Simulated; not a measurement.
Basis sets compared for trans-PtMe(PMe3)2Cl (C₇H₂₁ClP₂Pt). Charge 0, multiplicity 1. Geometry PBE0-D4/def2-SVP. The program on 6 threads of Intel Xeon on a shared host; times are rough, and most runs start from earlier orbitals.

```tsv
atom	x (Å)	y (Å)	z (Å)
Pt1	0.022	-0.013	0.004
C2	2.061	0.195	0.077
H3	2.510	-0.134	1.026
H4	2.343	1.256	-0.064
H5	2.550	-0.385	-0.726
P6	-0.068	0.644	-2.199
C7	1.476	1.048	-3.090
C8	-0.875	-0.609	-3.251
C9	-1.107	2.127	-2.409
H10	1.259	1.371	-4.120
H11	2.127	0.163	-3.117
H12	2.009	1.849	-2.559
H13	-0.258	-1.519	-3.273
H14	-1.838	-0.848	-2.776
H15	-1.028	-0.237	-4.276
H16	-2.072	1.909	-1.927
H17	-0.640	2.977	-1.890
H18	-1.252	2.374	-3.472
Cl19	-2.422	-0.226	-0.132
P20	-0.208	-0.684	2.193
C21	-1.034	-2.305	2.315
C22	1.259	-0.855	3.270
C23	-1.307	0.437	3.121
H24	-1.258	-2.567	3.361
H25	-0.391	-3.077	1.868
H26	-1.961	-2.235	1.726
H27	1.948	-1.598	2.844
H28	1.786	0.108	3.334
H29	0.961	-1.174	4.281
H30	-0.838	1.429	3.195
H31	-2.234	0.529	2.536
H32	-1.521	0.051	4.129
```

In the def2 sets Pt takes a core potential; there is no spin–orbit coupling.

Binding counts from free atoms (Pt triplet, C triplet, H doublet, P quartet, Cl doublet) in the same basis, without a counterpoise term.

```json
{"level": "PBE-D4/def2-SVP", "functions": "289", "energy (Eh)": "-1540.4062", "HOMO (eV)": "-4.48", "LUMO (eV)": "-0.40", "binding per atom (eV)": "3.92", "wall time": "4.3 s"}
{"level": "PBE0-D4/def2-SVP", "functions": "289", "energy (Eh)": "-1540.5170", "HOMO (eV)": "-5.89", "LUMO (eV)": "0.31", "binding per atom (eV)": "3.87", "wall time": "8.5 s"}
```

(1) Estimate the rows for PBE-D4/def2-TZVP, PBE0-D4/def2-TZVP (with forces).

Results:

(1) 
```tsv
level	functions	energy (Eh)	HOMO (eV)	LUMO (eV)	binding per atom (eV)	wall time
PBE-D4/def2-TZVP	494	-1541.1344	-4.64	-0.66	3.92	8.5 s
PBE0-D4/def2-TZVP (with forces)	494	-1541.2311	-6.01	0.09	3.87	35 s
```
